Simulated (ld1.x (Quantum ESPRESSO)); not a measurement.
**Pseudopotential generation for niobium (Nb): ultrasoft, PBE, scalar-relativistic.**

Input for ld1.x (Quantum ESPRESSO) 7.5:

```
&input
   title='Nb', zed=41., rel=1, dft='PBE', iswitch=3,
   config='[Kr] 4d4 5s1 5p0',
   nld=3, rlderiv=3.50, eminld=-5.0, emaxld=5.0, deld=0.02
 /
 &inputp
   pseudotype=3, tm=.true., lloc=-1, rcloc=2.85,
   nlcc=.true., rcore=1.75,
   which_augfun='PSQ', rmatch_augfun=1.95,
   file_pseudopw='Nb.UPF', file_wfcaegen='ae.wfc', file_wfcncgen='nc.wfc', file_beta='beta', file_chi='chi', file_wfcusgen='us.wfc'
 /
6
5S  1  0   1.00   0.00  2.40  3.20  0.0
5S  1  0   0.00   0.20  2.40  3.20  0.0
4P  2  1   6.00   0.00  2.00  2.35  0.0
5P  3  1   0.00   0.00  2.00  2.35  0.0
4D  3  2   4.00   0.00  1.85  2.10  0.0
4D  3  2   0.00   0.60  1.85  2.10  0.0
 &test
   configts(1)='4p6 4d4 5s1 5p0'
 /
```

Command:

```bash
ld1.x < Nb.in > Nb.out
```

Resulting log (shortened: banner, matrices, multipoles, cross overlaps and the repeated all-electron block are left out):

```
Program LD1 v.7.5
     --------------------------- All-electron run ----------------------------

     Nb
     scalar relativistic calculation

     atomic number is 41.00
     dft =PBE   lsd =0 sic =0 latt =0  beta=0.20 tr2=1.0E-14
     Exchange-correlation= PBE
                           (   1   4   3   4   0   0   0)
     mesh =1227 r(mesh) = 100.62774 a.u. xmin = -7.00 dx = 0.01250
     1 Ry =  13.60569312 eV, c = 137.03599908

     n l     nl                  e(Ry)          e(Ha)          e(eV)
     1 0     1S 1( 2.00)     -1382.4059      -691.2029    -18808.5898
     2 0     2S 1( 2.00)      -193.3636       -96.6818     -2630.8458
     2 1     2P 1( 6.00)      -172.6539       -86.3269     -2349.0758
     3 0     3S 1( 2.00)       -32.2625       -16.1312      -438.9531
     3 1     3P 1( 6.00)       -25.4924       -12.7462      -346.8419
     4 0     4S 1( 2.00)        -4.2918        -2.1459       -58.3934
     4 1     4P 1( 6.00)        -2.5372        -1.2686       -34.5207
     3 2     3D 1(10.00)       -14.4271        -7.2136      -196.2913
     4 2     4D 1( 4.00)        -0.2234        -0.1117        -3.0401
     5 0     5S 1( 1.00)        -0.2927        -0.1463        -3.9817
     5 1     5P 1( 0.00)        -0.0816        -0.0408        -1.1108

     final scf error:  2.7E-15 reached in  33 iterations

     Etot =   -7639.229153 Ry,   -3819.614576 Ha, -103937.007546 eV

     Ekin =    7865.606760 Ry,    3932.803380 Ha,  107017.031802 eV
     Encl =  -18404.451792 Ry,   -9202.225896 Ha, -250405.323176 eV
     Eh   =    3136.952470 Ry,    1568.476235 Ha,   42680.412646 eV
     Exc  =    -237.336591 Ry,    -118.668295 Ha,   -3229.128818 eV

     normalization and overlap integrals

     s(1S/1S) =  1.000000  <r> =   0.0361  <r2> =    0.0018  r(max) =   0.0235
     s(2S/2S) =  1.000000  <r> =   0.1580  <r2> =    0.0294  r(max) =   0.1335
     s(2P/2P) =  1.000000  <r> =   0.1377  <r2> =    0.0232  r(max) =   0.1066
     s(3S/3S) =  1.000000  <r> =   0.4432  <r2> =    0.2251  r(max) =   0.3961
     s(3P/3P) =  1.000000  <r> =   0.4458  <r2> =    0.2314  r(max) =   0.3912
     s(4S/4S) =  1.000000  <r> =   1.1592  <r2> =    1.5246  r(max) =   1.0371
     s(4P/4P) =  1.000000  <r> =   1.3033  <r2> =    1.9519  r(max) =   1.1179
     s(3D/3D) =  1.000000  <r> =   0.4330  <r2> =    0.2261  r(max) =   0.3325
     s(4D/4D) =  1.000000  <r> =   2.2153  <r2> =    6.2771  r(max) =   1.4902
     s(5S/5S) =  1.000000  <r> =   3.7295  <r2> =   16.0135  r(max) =   3.0769
     s(5P/5P) =  1.000000  <r> =   5.4740  <r2> =   35.3447  r(max) =   4.2585

     ------------------------ End of All-electron run ------------------------

     --------------------- Generating US pseudopotential ---------------------

      Generating local potential from pseudized AE potential:
      Matching radius rcloc =   2.8500

      Local pseudo, rcloc= 2.819 Estimated cut-off energy=     3.09 Ry

      Computing core charge for nlcc:

       r > 1.75 : true rho core
       r < 1.75 : rho core = a sin(br)/r    a=   0.78  b=   1.55

      Integrated core pseudo-charge :   1.09
      Wfc-us  5S rcutus= 3.194  Estimated cut-off energy=     4.41 Ry
      Wfc-us  5S rcutus= 3.194  Estimated cut-off energy=     5.29 Ry
      Wfc-us  4P rcutus= 2.367  Estimated cut-off energy=    15.52 Ry
      Wfc-us  5P rcutus= 2.367  Estimated cut-off energy=    29.17 Ry
      Wfc-us  4D rcutus= 2.088  Estimated cut-off energy=    26.12 Ry
      Wfc-us  4D rcutus= 2.088  Estimated cut-off energy=    30.11 Ry

     Q pseudized with Bessel functions
     Expected ecutrho=     112.0983 due to l1=  2   l2=  2

     ------------------- End of pseudopotential generation -------------------

     Computing logarithmic derivative in   3.50853
     Computing logarithmic derivative in   3.50853
     Computing the partial wave expansion
     R is outside the sphere for l=    0 j= 0.00
     R is outside the sphere for l=    0 j= 0.00
     R is outside the sphere for l=    1 j= 0.00
     R is outside the sphere for l=    1 j= 0.00
     R is outside the sphere for l=    2 j= 0.00
     R is outside the sphere for l=    2 j= 0.00

     ---------------------- Testing the pseudopotential ----------------------

     Nb
     scalar relativistic calculation

     atomic number is 41.00   valence charge is 11.00
     dft =PBE   lsd =0 sic =0 latt =0  beta=0.20 tr2=1.0E-14
     mesh =1227 r(mesh) = 100.62774 xmin = -7.00 dx = 0.01250

     n l     nl             e AE (Ry)        e PS (Ry)    De AE-PS (Ry)
     2 1     4P   1( 6.00)       -2.53723       -2.53723       -0.00000
     3 2     4D   1( 4.00)       -0.22345       -0.22345        0.00000
     1 0     5S   1( 1.00)       -0.29265       -0.29265        0.00000
     3 1     5P   1( 0.00)       -0.08164       -0.08164       -0.00000

     eps = 5.4E-15  iter =  3

     Etot =   -7639.229153 Ry,   -3819.614576 Ha, -103937.007546 eV
     Etotps =   -77.820954 Ry,     -38.910477 Ha,   -1058.808022 eV

     Ekin =      19.835508 Ry,       9.917754 Ha,     269.875837 eV
     Encl =    -140.046689 Ry,     -70.023344 Ha,   -1905.432268 eV
     Ehrt =      63.276013 Ry,      31.638007 Ha,     860.914021 eV
     Ecxc =     -11.704328 Ry,      -5.852164 Ha,    -159.245501 eV
     (Ecc =      -0.672974 Ry,      -0.336487 Ha,      -9.156278 eV)
     Epseu=      -9.181459 Ry,      -4.590729 Ha,    -124.920111 eV

     ---------------------- End of pseudopotential test ----------------------
```

Generation and configuration tests took about 1.3 s on one core of a shared server CPU.

Transferability test of the new file with ld1.x, input:

```
&input
   title='Nb', zed=41., rel=1, dft='PBE', iswitch=2,
   config='[Kr] 4d4 5s1 5p0'
 /
 &test
   file_pseudo='Nb.UPF', nconf=8,
   configts(1)='4p6 4d4 5s1 5p0',
   configts(2)='4p6 4d4 5s0 5p0',
   configts(3)='4p6 4d3 5s0 5p0',
   configts(4)='4p6 4d2 5s0 5p0',
   configts(5)='4p6 4d3 5s1 5p1',
   configts(6)='4p6 4d5 5s0 5p0',
   configts(7)='4p5 4d4 5s1 5p0',
   configts(8)='4p6 4d3 5s2 5p0'
 /
```

```bash
ld1.x < Nb.test.in > Nb.test.out
```

Pseudopotential blocks of its output, shortened (energy terms left out):

```
     ---------------------- Testing the pseudopotential ----------------------

     n l     nl             e AE (Ry)        e PS (Ry)    De AE-PS (Ry)
     2 1     4P   1( 6.00)       -2.53723       -2.53723       -0.00000
     3 2     4D   1( 4.00)       -0.22345       -0.22345        0.00000
     1 0     5S   1( 1.00)       -0.29265       -0.29265        0.00000
     3 1     5P   1( 0.00)       -0.08164       -0.08164       -0.00000

     eps = 5.4E-15  iter =  3

     Etot =   -7639.229153 Ry,   -3819.614576 Ha, -103937.007546 eV
     Etotps =   -77.820954 Ry,     -38.910477 Ha,   -1058.808022 eV

     ---------------------- End of pseudopotential test ----------------------

          ---------------------- Testing the pseudopotential ----------------------

     n l     nl             e AE (Ry)        e PS (Ry)    De AE-PS (Ry)
     2 1     4P   1( 6.00)       -3.01133       -3.01219        0.00086
     3 2     4D   1( 4.00)       -0.68415       -0.68405       -0.00011
     1 0     5S   1( 0.00)       -0.69244       -0.69264        0.00020
     3 1     5P   1( 0.00)       -0.42277       -0.42236       -0.00042

     eps = 2.3E-15  iter =  7

     Etot =   -7638.741336 Ry,   -3819.370668 Ha, -103930.370459 eV
     Etotps =   -77.332959 Ry,     -38.666480 Ha,   -1052.168511 eV
     dEtot_ae =       0.487817 Ry
     dEtot_ps =       0.487995 Ry,   Delta E=      -0.000178 Ry

     ---------------------- End of pseudopotential test ----------------------

          ---------------------- Testing the pseudopotential ----------------------

     n l     nl             e AE (Ry)        e PS (Ry)    De AE-PS (Ry)
     2 1     4P   1( 6.00)       -3.81260       -3.81873        0.00613  !
     3 2     4D   1( 3.00)       -1.40379       -1.40629        0.00250
     1 0     5S   1( 0.00)       -1.24362       -1.24497        0.00135
     3 1     5P   1( 0.00)       -0.89815       -0.89366       -0.00449

     eps = 2.3E-15  iter =  7

     Etot =   -7637.709395 Ry,   -3818.854697 Ha, -103916.330190 eV
     Etotps =   -76.300222 Ry,     -38.150111 Ha,   -1038.117407 eV
     dEtot_ae =       1.519758 Ry
     dEtot_ps =       1.520732 Ry,   Delta E=      -0.000975 Ry

     ---------------------- End of pseudopotential test ----------------------
```

The test run then stopped with an error in chargeps: “negative rho”.
